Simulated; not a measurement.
Input (PBE0/STO-3G):

Input:
```yaml
crystal:
  periodic: [false, false, false]
  atoms:
    - {symbol: C, position_ang: [2.56405551, 0.00147510, -0.37073171]}
    - {symbol: C, position_ang: [1.28385864, -0.67189087, 0.04013884]}
    - {symbol: C, position_ang: [0.00680561, -0.10869235, -0.00436191]}
    - {symbol: C, position_ang: [-0.10158045, 1.41005293, -0.02715312]}
    - {symbol: C, position_ang: [-1.20294487, -0.80754604, -0.00223664]}
    - {symbol: C, position_ang: [-2.52489465, -0.19737255, 0.36477398]}
    - {symbol: H, position_ang: [3.42446742, -0.61489704, -0.08194315]}
    - {symbol: H, position_ang: [2.68814825, 0.18740015, -1.46378721]}
    - {symbol: H, position_ang: [2.72823080, 0.97824327, 0.10519388]}
    - {symbol: H, position_ang: [1.32794762, -1.76050373, 0.05825488]}
    - {symbol: H, position_ang: [-0.73744236, 1.75082282, -0.85139768]}
    - {symbol: H, position_ang: [0.86900588, 1.89344354, -0.13391623]}
    - {symbol: H, position_ang: [-0.55754326, 1.78597481, 0.89657033]}
    - {symbol: H, position_ang: [-1.14759530, -1.89245433, 0.07759667]}
    - {symbol: H, position_ang: [-2.73796500, 0.73520136, -0.17646169]}
    - {symbol: H, position_ang: [-2.66070318, 0.06184178, 1.44336034]}
    - {symbol: H, position_ang: [-3.34834960, -0.88122991, 0.12395321]}
basis:
  gaussian:
    orbitals: STO-3G
hamiltonian:
  xc: {name: PBE0}
total_charge: -1
```

Output:

```
Functional definition: PBE0
integrals: 0.01 GiB planned
576 factors; integrals over basis functions are off by at most 3.6e-5 eV
0.09 GiB of the device are held for the grids
0.10 GiB of device memory are held for the factors and their scratch space
mean field: 0.13 GiB planned
mean field evaluation 1: about -6311.4249 eV, gradient 1.8e1 eV
mean field evaluation 2: about -6311.5069 eV, gradient 1.8e1 eV
mean field evaluation 4: about -6312.4286 eV, gradient 8.3e-1 eV
mean field evaluation 8: about -6312.3670 eV, gradient 1.4e-2 eV
mean field -6312.36698566 eV, -231.9752080469 hartree, gradient 6.2e-5 eV, S^2 0.000000; 0 other end points of the search recorded, 0 dependent functions left out
reference -6312.36700595 eV, -231.9752087926 hartree; 24, 24 occupied and 17, 17 virtual orbitals, 576 factors
Total energy: -6312.36700595 eV, -231.9752087926 hartree
```

It need not be the lowest isomer of its formula. Whether it binds its extra electron was not tested at this geometry.
